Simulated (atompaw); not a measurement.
# Building the PAW (atompaw) potential for Sb (PBE, scalar-relativistic).

| Property | Result |
| --- | --- |
| Element | antimony |
| Generator | atompaw 4.2.0.5 |
| Type | PAW |
| Functional | PBE |
| Relativity | scalar-relativistic |
| Frozen core | [Kr] 4d10 |
| Valence charge | 5 |
| Reference configuration | 5s2 5p3 |
| Partial waves | 5s (bound): rc 0.75 bohr; 5s channel at 0.25 Ry: rc 2.55 bohr; 5p (bound): rc 2.55 bohr; 5p channel at 2.25 Ry: rc 2.55 bohr; 5d channel at 0.2 Ry: rc 2.55 bohr |
| Local potential | troulliermartins scheme with l = 3 at 0 Ry, radius 2.30 bohr |
| Core correction | smooth core density matched at 2.10 bohr |
| Augmentation charge | besselshape compensation charge, radius 2.25 bohr; PAW radius 2.55 bohr; waves and projectors: custom polynom vanderbiltortho |

All-electron outer shells of the reference configuration (PBE, scalar-relativistic, ld1.x):

| shell | level (eV) | outermost node (bohr) | outermost maximum (bohr) |
| --- | --- | --- | --- |
| 4p | -101.79 | 0.39 | 0.76 |
| 4d | -33.51 | 0.38 | 0.84 |
| 5s | -12.83 | 0.95 | 1.90 |
| 5p | -4.83 | 1.04 | 2.35 |

Task: Is a potential produced?

Result: No. atompaw 4.2.0.5 stopped with "atompaw: The overlap operator has at least one negative eigenvalue!": the overlap operator built from these waves and projectors is not positive definite. The 5s radius of 0.75 bohr lies inside the outermost node of the all-electron wave at 0.95 bohr.

The atompaw run behind this lasted 3.4 s of wall time on one thread (processor not recorded).
